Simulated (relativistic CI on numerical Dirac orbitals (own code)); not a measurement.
**Electric-dipole lines of Mc⁶⁹⁺**

These numbers are calculated, not measured: Dirac-Coulomb-Breit CI, separate exchange-only KLI orbitals for each configuration, model QED (radiative potential, 1s self-energy scaled to tabulated hydrogen-like ionisation energies up to Z = 110 and extrapolated), unscaled Slater integrals (own radial code, finite nucleus).

Configurations in the expansion (outside the closed core [Ar] 3d10): 4s²4p⁶4d¹⁰, 4s²4p⁶4d⁹4f, 4s²4p⁵4d¹⁰4f, 4s4p⁶4d¹⁰4f, 4s²4p⁶4d⁹5s, 4s²4p⁶4d⁹5p, 4s²4p⁶4d⁹5d, 4s²4p⁵4d¹⁰5s, 4s²4p⁶4d⁹5f, 4s²4p⁶4d⁹5g, 4s²4p⁵4d¹⁰5p, 4s²4p⁶4d⁹6s, 4s²4p⁵4d¹⁰5d, 4s²4p⁶4d⁹6p, 4s4p⁶4d¹⁰5s, 4s²4p⁵4d¹⁰5f, 4s²4p⁶4d⁹6d, 4p⁶4d¹⁰4f², 4p⁶4d⁹4f³, 4p⁵4d¹⁰4f³, 4p⁶4d⁹4f²5s, 4p⁶4d⁹4f²5p, 4p⁶4d⁹4f²5d. Double excitations out of closed p, d and f shells are left out; levels of such configurations are missing from the list, as are those of other unlisted configurations, and high levels can miss mixing partners. These lack a partner that the ground configuration has and come out too high: 4s²4p⁵4d¹⁰5s, 4s²4p⁶4d⁹5f, 4s²4p⁶4d⁹5g, 4s²4p⁵4d¹⁰5p, 4s²4p⁶4d⁹6s.

```csv
λ vac (Å),Lower,Upper,A (s⁻¹),gf,Branching (%)
5.0274,4s²4p⁶4d¹⁰ ¹S0 [1],4s²4p⁶4d⁹5f ¹P°1 [93],1.69e+14,1.92e+00,99.3
5.3475,4s²4p⁶4d¹⁰ ¹S0 [1],4s²4p⁶4d⁹5f ¹P°1 [84],2.45e+14,3.16e+00,99.7
5.9474,4s²4p⁶4d⁹4f ³H°5 [4],4s²4p⁶4d⁹5g ³H5 [103],2.22e+13,1.29e+00,13.6
5.9476,4s²4p⁶4d⁹4f ³P°0 [2],4s²4p⁶4d⁹5g ³D1 [96],7.22e+13,1.15e+00,42.6
5.9539,4s²4p⁶4d⁹4f ³P°1 [3],4s²4p⁶4d⁹5g ³D2 [97],7.91e+13,2.10e+00,47.2
5.9575,4s²4p⁶4d⁹4f ³H°4 [14],4s²4p⁶4d⁹5g ³I5 [120],1.57e+14,9.20e+00,96.5
5.9593,4s²4p⁶4d⁹4f ³F°2 [15],4s²4p⁶4d⁹5g ¹F3 [121],1.16e+14,4.31e+00,68.7
5.9617,4s²4p⁶4d⁹4f ³D°2 [5],4s²4p⁶4d⁹5g ³F3 [100],9.37e+13,3.49e+00,56.7
5.9657,4s²4p⁶4d⁹4f ³H°5 [4],4s²4p⁶4d⁹5g ³I6 [98],1.57e+14,1.09e+01,96.4
5.9690,4s²4p⁶4d⁹4f ³P°1 [3],4s²4p⁶4d⁹5g ³D1 [96],8.13e+13,1.30e+00,48.0
5.9697,4s²4p⁶4d⁹4f ³F°3 [6],4s²4p⁶4d⁹5g ³G4 [102],1.11e+14,5.31e+00,67.5
5.9711,4s²4p⁶4d⁹4f ³G°4 [7],4s²4p⁶4d⁹5g ³H5 [103],1.33e+14,7.85e+00,82.1
5.9723,4s²4p⁶4d⁹4f ³G°4 [7],4s²4p⁶4d⁹5g ³G4 [102],4.06e+13,1.95e+00,24.8
5.9742,4s²4p⁶4d⁹4f ³G°3 [16],4s²4p⁶4d⁹5g ³H4 [123],1.39e+14,6.70e+00,85.7
5.9756,4s²4p⁶4d⁹4f ³D°2 [5],4s²4p⁶4d⁹5g ³D2 [97],6.50e+13,1.74e+00,38.8
5.9762,4s²4p⁶4d⁹4f ³F°3 [6],4s²4p⁶4d⁹5g ³F3 [100],5.77e+13,2.16e+00,34.9
6.0844,4s²4p⁶4d⁹4f ³P°2 [17],4s²4p⁶4d⁹5g ³D3 [122],1.39e+14,5.39e+00,82.7
6.0870,4s²4p⁶4d⁹4f ¹P°1 [18],4s²4p⁶4d⁹5g ¹D2 [125],1.09e+14,3.01e+00,67.3
6.0918,4s²4p⁶4d⁹4f ¹D°2 [9],4s²4p⁶4d⁹5g ¹F3 [106],1.20e+14,4.66e+00,73.9
6.0948,4s²4p⁶4d⁹4f ³H°6 [8],4s²4p⁶4d⁹5g ³I7 [104],1.59e+14,1.32e+01,99.8
6.0959,4s²4p⁶4d⁹4f ³H°5 [19],4s²4p⁶4d⁹5g ³I6 [124],1.58e+14,1.15e+01,99.8
6.0968,4s²4p⁶4d⁹4f ³F°4 [10],4s²4p⁶4d⁹5g ¹G4 [110],3.10e+13,1.55e+00,19.4
6.0995,4s²4p⁶4d⁹4f ³F°3 [20],4s²4p⁶4d⁹5g ³F4 [126],1.40e+14,7.05e+00,86.6
6.1024,4s²4p⁶4d⁹4f ³G°4 [21],4s²4p⁶4d⁹5g ³H5 [127],1.46e+14,8.99e+00,92.1
6.1026,4s²4p⁶4d⁹4f ³F°4 [10],4s²4p⁶4d⁹5g ³G5 [108],1.32e+14,8.12e+00,82.9
6.1080,4s²4p⁶4d⁹4f ³G°5 [11],4s²4p⁶4d⁹5g ³H6 [109],1.42e+14,1.04e+01,89.9
6.1102,4s²4p⁶4d⁹4f ³D°3 [12],4s²4p⁶4d⁹5g ¹G4 [110],1.24e+14,6.22e+00,77.5
6.1577,4s²4p⁶4d⁹4f ³D°1 [13],4s²4p⁶4d⁹5g ¹D2 [111],1.09e+14,3.09e+00,69.9
6.7526,4s²4p⁶4d¹⁰ ¹S0 [1],4s²4p⁵4d¹⁰5s ¹P°1 [39],7.32e+13,1.50e+00,99.8
8.8094,4s²4p⁶4d⁹4f ³P°2 [17],4s²4p⁵4d¹⁰4f ³D3 [56],2.75e+13,2.24e+00,34.5
8.8243,4s²4p⁶4d⁹4f ³H°5 [19],4s²4p⁵4d¹⁰4f ³G4 [57],5.18e+13,5.44e+00,62.4
8.8329,4s²4p⁶4d⁹4f ³H°4 [14],4s²4p⁵4d¹⁰4f ³G3 [46],5.44e+13,4.45e+00,65.6
8.8833,4s²4p⁶4d⁹4f ³F°3 [20],4s²4p⁵4d¹⁰4f ³D3 [56],2.97e+13,2.46e+00,37.2
9.7184,4s²4p⁵4d¹⁰4f ³G4 [23],4s4p⁶4d¹⁰4f ³F°3 [69],4.18e+13,4.15e+00,63.7
9.7191,4s²4p⁵4d¹⁰4f ³G5 [26],4s4p⁶4d¹⁰4f ³F°4 [74],4.00e+13,5.10e+00,61.2
19.747,4s²4p⁶4d¹⁰ ¹S0 [1],4s²4p⁶4d⁹4f ¹P°1 [18],1.52e+13,2.66e+00,100.0
20.395,4s²4p⁶4d⁹5p ³F°2 [36],4s²4p⁶4d⁹5d ³G3 [65],1.05e+13,4.56e+00,62.7
20.436,4s²4p⁶4d⁹5p ³F°3 [33],4s²4p⁶4d⁹5d ³G4 [51],1.03e+13,5.81e+00,59.7
22.464,4s²4p⁶4d⁹4f ³H°5 [4],4s²4p⁵4d¹⁰4f ³G4 [23],4.75e+12,3.23e+00,79.8
22.478,4s²4p⁶4d⁹4f ³H°6 [8],4s²4p⁵4d¹⁰4f ³G5 [26],4.58e+12,3.82e+00,77.7
22.479,4s²4p⁶4d⁹5s ³D2 [35],4s²4p⁶4d⁹5p ³F°3 [50],7.69e+12,4.08e+00,99.8
22.485,4s²4p⁶4d⁹5s ³D3 [30],4s²4p⁶4d⁹5p ³F°4 [40],7.63e+12,5.20e+00,99.9
22.506,4s²4p⁶4d⁹4f ³G°5 [11],4s²4p⁵4d¹⁰4f ³F4 [28],3.42e+12,2.34e+00,56.9
22.548,4s²4p⁶4d⁹4f ³G°4 [7],4s²4p⁵4d¹⁰4f ³F3 [25],3.73e+12,1.99e+00,62.7
49.690,4s²4p⁶4d⁹5p ³F°4 [40],4s²4p⁶4d⁹5d ³G5 [59],1.08e+12,4.41e+00,16.6
```

Terms are leading LS components. Brackets give the number of a level in order of energy, since labels repeat. The list gives strong lines, with weight on those to low levels, without lines whose two gauges differ by over a factor of 2.5, among the lowest 400 of 2658 levels, so that lines to higher ones, which can be the strongest, are missing. Levels whose partners in the same complex of configurations lie outside the list can be far off, and so can their lines. Rates are taken at the computed energies, electric ones in the length gauge.

At this charge energies of transitions that change n are usually good to better than 1 %, and those within a shell (Δn = 0) to a few per cent.

LS names give the leading component of a level, which can be under half, so a name can repeat, a term be missing and a line seem to break the LS rules.

The calculation behind this took 4.5 s (wall time) on one thread of Intel Xeon Platinum 8488C (Sapphire Rapids). The host was shared, so the time is rough.
